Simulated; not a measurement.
Q: These are the eigenvalues of the occupied orbitals of an atom or ion with whole-number occupations (hartree). All-electron calculation, scalar-relativistic Kohn-Sham, LDA (Slater exchange, Perdew-Wang correlation), spin-polarised, spherical densities, finite nucleus; Fermi nuclear charge, rms radius of each element as measured or else 0.836 A^(1/3) + 0.57 fm. Program: a radial shooting solver on a logarithmic mesh with Libxc functionals.

orbital  eigenvalue
1s up     -3527.509
1s down   -3527.508
2s up     -645.8289
2s down   -645.8082
2p up     -550.8829
2p down   -550.8650
3s up     -163.3231
3s down   -163.2770
3p up     -136.3726
3p down   -136.3250
3d up     -110.0323
3d down   -109.9885
4s up     -44.04425
4s down   -43.97081
4p up     -35.16955
4p down   -35.09882
4d up     -25.28298
4d down   -25.21089
4f up     -14.48714
4f down   -14.40948
5s up     -13.59422
5s down   -13.48685
5p up     -10.88350
5p down   -10.77001
5d up      -7.75730
5d down    -7.64420

Which element is it, and in what charge state? The configuration may be excited. Open shells, if any, are filled with parallel spins first.

A: Z = 85, astatine, charge +11: At11+ in [Xe] 4f13 5d7. The list shows which subshells hold electrons but not how many an open one holds; the 1s level, -3527.5 hartree, gives Z - s = 84.0 by -(Z - s)^2/2, which with screening and relativity narrows Z to a few neighbours, and the depths of the outer levels then fix element, charge and occupations together.

The run behind this needed 0.21 s of wall time on one thread (processor not recorded).
